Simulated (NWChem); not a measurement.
|  | SMILES | formula | geometry optimised at |
|---|---|---|---|
| A | C=C[SiH2]Cl | C2H5ClSi | PBE0/def2-SVP |
| B | [SiH3][Sn][SH] | SnSiH4S, singlet | PBE0/def2-SVP |
| C | [O]=[Hf] | HfO | PBE0-D3(BJ)/def2-TZVP |
| D | [SH][Be][OH] | BeH2SO | PBE-D3(BJ)/def2-SVP |

Q: Rank by lowest singlet excitation energy, lowest first, as NWChem gives it at PBE0/def2-SVP, TDA; def2 core potentials past Kr. Flexible species stand in one conformer each, which need not be the lowest.

A: C (2.02 eV), B (2.47 eV), D (5.88 eV), A (6.38 eV)
